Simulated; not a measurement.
Results of a calculation; reference values are marked as such.
Dy3+, configuration [Xe] 4f9.

Level of theory: scalar-relativistic Kohn-Sham, exchange-only r2SCAN, spin-polarised, spherical densities, finite nucleus; open shells are filled with parallel spins first (spin-orbit coupling, left out, can overturn this in heavy ions); meta-GGA in the generalised Kohn-Sham scheme; Fermi nuclear charge, rms radius 5.2218 fm (a radial shooting solver on a logarithmic mesh with Libxc functionals).

Energy parts (hartree):
total: -12152.3507
kinetic: 13113.0792
electron-nucleus: -29671.9507
Hartree: 4665.4798
exchange: -258.9590

Orbitals (lengths in bohr, moments of r in powers of bohr; <r^-3> diverges for s and p1/2):
orbital	occ.	eigenvalue (hartree)	<r^4>	<r^-3>	<1/r>
1s up	1	-1975.710	9.930e-07	-	74.55
1s down	1	-1975.709	9.930e-07	-	74.55
2s up	1	-330.8089	0.0001560	-	17.34
2s down	1	-330.8090	0.0001560	-	17.34
2p up	3	-293.5275	0.0001177	12810	16.09
2p down	3	-293.5271	0.0001177	12810	16.09
3s up	1	-74.91134	0.005943	-	6.390
3s down	1	-74.80890	0.005921	-	6.397
3p up	3	-63.40212	0.006268	2732	5.982
3p down	3	-63.29953	0.006240	2738	5.989
3d up	5	-48.58209	0.004983	364.0	5.664
3d down	5	-48.50291	0.004950	364.9	5.670
4s up	1	-16.02243	0.1455	-	2.685
4s down	1	-15.78539	0.1456	-	2.683
4p up	3	-12.20504	0.1910	609.3	2.466
4p down	3	-11.96850	0.1914	608.0	2.464
4d up	5	-6.97903	0.2985	68.54	2.178
4d down	5	-6.74251	0.3028	68.27	2.174
4f up	7	-1.29613	1.683	9.775	1.636
4f down	2	-1.08229	2.299	9.366	1.594
5s up	1	-2.93517	4.841	-	1.040
5s down	1	-2.82469	5.251	-	1.016
5p up	3	-1.99440	8.867	85.86	0.8893
5p down	3	-1.91722	9.704	79.54	0.8653

The highest occupied level is 4f down at -29.451 eV. The density falls to 0.001 e/bohr^3 at r = 3.18 bohr. Summed over all electrons, <r^2> = 34.21 bohr^2, which gives a Langevin (diamagnetic) susceptibility term of -27.1 x 10^-6 cm^3/mol. Spin moment in Bohr magnetons: 5.

Time and hardware: the calculation behind this took 0.28 s of wall time on one thread (processor not recorded).
